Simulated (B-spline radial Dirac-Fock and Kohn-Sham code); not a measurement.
**Run log: Pu⁷⁺**

ΔSCF core binding energies without Breit or QED terms, calculated with a radial B-spline solver. Keys: rel is the Hamiltonian (dirac, or spin-free x2c and nr, where L3 and M5 stand for the whole 2p and 3d shells), method is hf or an exchange,correlation pair (spin-unpolarised, also for the hole states), nuc the nuclear model, radius_factor scales its radius, rmax is the box in bohr, h the logarithmic mesh step, order the B-spline order, points the quadrature points per cell, c_factor scales the speed of light, and damp, ndamp, maxit and tol steer the iteration. The run stops when the commutator error falls below 10·tol·max(1, Z/10), or the numerical noise floor, and the energy has settled to about 1e-8 Ha; the virial ratio is −V/T.

Input (task.json):

```json
{"items": [{"Z": 94, "q": 7, "cfg": [[1, 0, 2], [2, 0, 2], [2, 1, 6], [3, 0, 2], [3, 1, 6], [3, 2, 10], [4, 0, 2], [4, 1, 6], [4, 2, 10], [4, 3, 14], [5, 0, 2], [5, 1, 6], [5, 2, 10], [5, 3, 3], [6, 0, 2], [6, 1, 4]], "A": 244, "rrms": 5.8948, "do": "settings", "holes": ["K", "L3", "M5"],
  "settings": [{"rel": "dirac", "method": "hf", "nuc": "fermi", "radius_factor": 1.0, "rmax": 45.0, "h": 0.3, "order": 8, "points": 10, "c_factor": 1.0, "maxit": 60, "damp": 0.8, "ndamp": 3, "tol": 1e-08}]}]}
```

Command: `python xray2_run.py task.json out`

Ground-state iterations:

```
iter   energy (Ha)        error
   1   -29628.19908032  3.98e+00
   2   -29642.27934534  5.13e-01
   3   -29643.67874924  3.64e-01
   4   -29644.40550465  2.57e-01
   5   -29644.94225368  1.36e-01
   6   -29645.17998563  1.67e-02
   7   -29645.18123591  2.04e-03
   8   -29645.18126391  1.65e-04
   9   -29645.18126410  1.21e-05
  10   -29645.18126410  2.59e-07
```

The ground state converged in 10 iterations, with total energy -29645.18126 Ha, virial ratio 1.80873 and highest orbital energy -96.30 eV. ΔSCF binding energies: K (1s) 122679.1 eV, L3 (2p3/2) 18222.9 eV, M5 (3d5/2) 3889.9 eV.
